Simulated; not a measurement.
Reaction (ligand exchange at the In–O bond): `CC[O][InH2]` + NH₃ → `[NH2][InH2]` + ethanol

Program: an electronic-structure code. Geometries: PBE0-D4/def2-TZVP. ΔE: electronic, gas phase. CCSD(T)/CBS is the MP2 limit (def2-TZVPP, def2-QZVPP) plus CCSD(T) − MP2 in def2-TZVPP, frozen cores. This one scheme is used for every species. DFT in def2-TZVPP. B3LYP here is the variant with VWN-RPA as its local correlation; programs differ in this. Elements past krypton have def2 core potentials. For In outer-core shells are correlated without core-valence functions, which leaves a few kJ/mol of doubt a bond. One conformer a species, not always the lowest.

```json
{"level": "B3LYP-D4", "ΔE (kcal/mol)": "4.1", "difference from CCSD(T)/CBS": "0.2"}
{"level": "BHLYP-D4", "ΔE (kcal/mol)": "3.4", "difference from CCSD(T)/CBS": "-0.5"}
{"level": "ωB97M-V", "ΔE (kcal/mol)": "2.9", "difference from CCSD(T)/CBS": "-1.0"}
{"level": "PBE-QIDH", "ΔE (kcal/mol)": "2.4", "difference from CCSD(T)/CBS": "-1.5"}
{"level": "RPA@PBE/def2-TZVPP", "ΔE (kcal/mol)": "3.4", "difference from CCSD(T)/CBS": "-0.5"}
{"level": "SCS-MP2/def2-TZVPP", "ΔE (kcal/mol)": "3.0", "difference from CCSD(T)/CBS": "-0.9"}
{"level": "CCSD/def2-TZVPP", "ΔE (kcal/mol)": "2.6", "difference from CCSD(T)/CBS": "-1.3"}
{"level": "CCSD(T)/def2-TZVPP", "ΔE (kcal/mol)": "3.2", "difference from CCSD(T)/CBS": "-0.7"}
{"level": "MP2/def2-QZVPP", "ΔE (kcal/mol)": "3.6", "difference from CCSD(T)/CBS": "-0.3"}
{"level": "CCSD/CBS(def2)", "ΔE (kcal/mol)": "3.4", "difference from CCSD(T)/CBS": "-0.5"}
{"level": "CCSD(T)/CBS", "ΔE (kcal/mol)": "3.9", "difference from CCSD(T)/CBS": "0"}
```

What do rigid-rotor, harmonic-oscillator terms from PBE0-D4/def2-TZVP frequencies (298.15 K, 1 bar) make of the CCSD(T)/CBS value? (Best estimate.)

The calculation gave: ΔZPE = +0.4 kcal/mol, ΔH = +3.9 kcal/mol, ΔS = 6 J/(mol·K), ΔG = +3.4 kcal/mol. Modes under 50 cm⁻¹ make the entropy rough.

Largest T1 diagnostic among the species: 0.016.

From r2SCAN to r2SCAN0 (25 % exact exchange), in def2-TZVPP and without D4, ΔE moves by −1.1 kcal/mol. Leaving LDA and LC-ωPBE aside and taking each functional with its dispersion term where it has one, the values, not all of them listed here, spread over 2.9 kcal/mol, from PBE-QIDH to B97M-V. The D4 term adds +1.4 kcal/mol with B3LYP and +0.8 kcal/mol with PBE0; it sums over pairs of atoms, weighted by their polarisabilities, and B3LYP, whose exchange is more repulsive, gets the larger term.

CCSD(T)/CBS has its own doubt, a few kJ/mol and more with outer-core shells, so smaller differences from it don't rank the levels.

Wall-clock times of runs on species here (4 to 11 atoms): PBE0-D4/def2-TZVPP single point (4 runs), 0.46 to 4.4 s each on 2 threads; B3LYP-D4/def2-TZVPP single point (4 runs), 0.83 to 7.5 s each on 2 threads; B97M-V/def2-TZVPP single point (4 runs), 1.2 to 12 s each on 2 threads; CCSD(T)/def2-QZVPP single point, 10 s on 2 threads; MP2/def2-QZVPP single point (3 runs), 8 to 15 s each on 2 threads, plus one NVIDIA H100 GPU for one of the runs; PBE0-D4/def2-TZVP vibrational analysis (4 runs), 7.5 s to 5.3 min each on 2 threads. The processor was AMD EPYC 7R13 (where recorded). Some hosts and some GPUs were shared, so the times are rough. The program was a development build.
